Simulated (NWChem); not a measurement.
# Al$_{2}$H$_{2}$Cl$_{4}$; SMILES of its parts [AlH]([Cl])[Cl].[AlH]([Cl])[Cl]

```xyz
8

Al     0.0000     1.2809     0.0000
Al     0.0000    -1.2809     0.0000
H      0.0000     0.0000     1.1660
Cl     1.8449     2.2531     0.0000
Cl    -1.8449     2.2531     0.0000
H      0.0000     0.0000    -1.1660
Cl     1.8449    -2.2531     0.0000
Cl    -1.8449    -2.2531     0.0000
```
Atoms are numbered in this order, from 1.

Computed with NWChem. Pople sets run with spherical d functions. The geometry was optimised at PBE0/def2-SVP. Ions are spin-unrestricted doublets at the neutral geometry; other ion states weren't tried. Functional: LC-ωPBE (HJS hole) with 6-31G*; rows give the range parameter ω in 1/bohr.

```json
[
 {"range parameter (1/bohr)": "0.25", "vertical ionisation energy, ΔSCF (eV)": "11.56", "−ε(HOMO) (eV)": "11.29", "ΔSCF minus −ε(HOMO) (eV)": "0.27"},
 {"range parameter (1/bohr)": "0.30", "vertical ionisation energy, ΔSCF (eV)": "11.85", "−ε(HOMO) (eV)": "11.71", "ΔSCF minus −ε(HOMO) (eV)": "0.14"},
 {"range parameter (1/bohr)": "0.40", "vertical ionisation energy, ΔSCF (eV)": "[?]", "−ε(HOMO) (eV)": "[?]", "ΔSCF minus −ε(HOMO) (eV)": "[?]"},
 {"range parameter (1/bohr)": "0.50", "vertical ionisation energy, ΔSCF (eV)": "12.68", "−ε(HOMO) (eV)": "12.82", "ΔSCF minus −ε(HOMO) (eV)": "-0.14"},
 {"range parameter (1/bohr)": "0.80", "vertical ionisation energy, ΔSCF (eV)": "13.20", "−ε(HOMO) (eV)": "13.52", "ΔSCF minus −ε(HOMO) (eV)": "-0.32"}
]
```

Fill in the missing entries.


- 0.40, vertical ionisation energy, ΔSCF (eV): 12.33
- 0.40, −ε(HOMO) (eV): 12.36
- 0.40, ΔSCF minus −ε(HOMO) (eV): -0.03
